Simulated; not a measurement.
Species: Bh2+. Configuration: [Rn] 5f14 6d4 7s1.

Method: Dirac Kohn-Sham, PBE, spin-unpolarised, spherical densities, finite nucleus; open shells are shared between the two j in proportion to 2j + 1; Fermi nuclear charge, rms radius 5.97 fm (estimated from 0.836 A^(1/3) + 0.57 fm); computed with a radial shooting solver on a logarithmic mesh with Libxc functionals.

Energy parts (eV):
part                       energy
total                 -1137208.68
kinetic                1547271.85
electron-nucleus      -3077180.22
Hartree                 410118.12
exchange-correlation    -17418.43

Orbitals (lengths in bohr, moments of r in powers of bohr; <r^-3> diverges for s and p1/2):
orbital,occ.,eigenvalue (eV),<r^-3>,<1/r>,<r^4>,small-component weight
1s1/2,2,-169265.7,-,166.1,8.338e-08,1.83e-01
2s1/2,2,-33651.74,-,43.79,0.00001033,4.47e-02
2p1/2,2,-32711.59,-,44.12,5.528e-06,4.52e-02
2p3/2,4,-24321.15,62090,27.22,0.00001446,3.52e-02
3s1/2,2,-8905.348,-,15.53,0.0003693,1.56e-02
3p1/2,2,-8453.221,-,15.52,0.0003015,1.57e-02
3p3/2,4,-6446.089,16500,11.02,0.0006033,1.27e-02
3d3/2,4,-5737.086,2980,10.92,0.0003669,1.26e-02
3d5/2,6,-5374.781,2063,10.19,0.0004401,1.20e-02
4s1/2,2,-2483.422,-,6.637,0.007020,6.00e-03
4p1/2,2,-2266.117,-,6.548,0.006841,5.92e-03
4p3/2,4,-1705.079,4727,5.015,0.01249,4.79e-03
4d3/2,4,-1365.197,827.3,4.846,0.01207,4.56e-03
4d5/2,6,-1270.326,553.5,4.585,0.01403,4.32e-03
4f5/2,6,-823.0519,148.0,4.362,0.01203,3.97e-03
4f7/2,8,-795.7056,135.2,4.265,0.01291,3.87e-03
5s1/2,2,-622.2737,-,3.047,0.1067,2.20e-03
5p1/2,2,-528.0654,-,2.941,0.1190,2.09e-03
5p3/2,4,-373.9213,1290,2.345,0.2191,1.64e-03
5d3/2,4,-236.4449,199.5,2.134,0.3089,1.40e-03
5d5/2,6,-214.1143,130.5,2.026,0.3650,1.31e-03
5f5/2,6,-56.6651,23.09,1.597,1.134,8.57e-04
5f7/2,8,-52.5756,20.57,1.553,1.276,8.19e-04
6s1/2,2,-115.3922,-,1.307,2.188,5.89e-04
6p1/2,2,-84.2470,-,1.189,3.147,4.98e-04
6p3/2,4,-56.3977,215.8,0.9342,7.000,3.36e-04
6d3/2,1.6,-22.8013,18.57,0.6714,28.76,1.73e-04
6d5/2,2.4,-20.8053,11.39,0.6280,36.82,1.51e-04
7s1/2,1,-22.7741,-,0.4933,80.20,9.80e-05

The highest occupied level is 6d5/2 at -20.805 eV. The density falls to 0.001 e/bohr^3 at r = 4.05 bohr. The electron density at the nucleus is 2.244e+07 e/bohr^3.

Time and hardware: the calculation behind this took 0.28 s of wall time on one thread (processor not recorded).
